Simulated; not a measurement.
cis-[Co(NCS)2(acac)2]- (C12H14CoN2O4S2⁻). Charge -1, multiplicity 1. Geometry PBE-D4/def2-SVP, basis def2-TZVP.

| run | HOMO (eV) | LUMO (eV) |
| --- | --- | --- |
| A | -1.95 | 0.19 |
| B | -5.15 | 3.30 |
| C | -2.91 | 1.22 |
| D | -1.63 | 0.05 |

Single mean-field runs in def2-TZVP are fitted with def2-universal-jkfit. No other spin state of charge -1 was run. Another isomer (singlet) lies 0.13 eV lower at PBE0-D4/def2-TZVP; other spin states weren't run for this one.

**Question.** The runs used PBE, PBE0, r2SCAN, ωB97X-V. Estimate which is which.

**Answer.** A r2SCAN (0 % exact exchange); B ωB97X-V (range-separated); C PBE0 (25 % exact exchange); D PBE (0 % exact exchange). Exact exchange lowers occupied and raises empty levels; among semilocal functionals meta-GGAs tend to open the gap a little, and such runs are hard to tell apart. The gap grows from 1.68 eV (PBE) to 8.44 eV (ωB97X-V). The restricted singlet is unstable towards broken spin symmetry in Hartree–Fock (as tested in another run); at r2SCAN-D4/def2-TZVP, ωB97X-V/def2-TZVP, PBE0-D4/def2-TZVP, PBE-D4/def2-TZVP this wasn't settled.

Time and hardware: 4 timed runs behind this (inputs of 35 atoms) needed 5 to 13 s of wall time each, on one NVIDIA H100 GPU, with 2 threads of AMD EPYC 7R13. The hosts and some GPUs were shared, and the program was a development build.
